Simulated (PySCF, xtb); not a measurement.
[(1R,2S)-2-fluorocyclopropyl]methanol (C4H7FO), SMILES C(O)[C@@H]1[C@@H](F)C1. Other conformers were not sampled.

Harmonic wavenumbers (cm⁻¹) from GFN2-xTB run with xtb at its own minimum, in rising order: 59, 173, 261, 344, 363, 415, 507, 829, 871, 890, 960, 999, 1051, 1054, 1067, 1086, 1102, 1152, 1188, 1228, 1277, 1304, 1347, 1392, 1462, 1472, 2866, 2984, 3041, 3051, 3102, 3121, 3547.

Question: What does PBE-D3(BJ)/def2-SVP in PySCF give at its own minimum? (An estimate is asked for; the answer gives what the named calculation found.)

Answer: 71, 166, 256, 332, 349, 410, 510, 777, 838, 863, 934, 963, 993, 1039, 1055, 1061, 1100, 1156, 1193, 1204, 1284, 1325, 1354, 1378, 1426, 1446, 2901, 3002, 3065, 3070, 3072, 3166, 3702. Paired by order, the mean absolute difference is 25 cm⁻¹ and the zero-point energies are 65.1 and 65.0 kcal/mol.
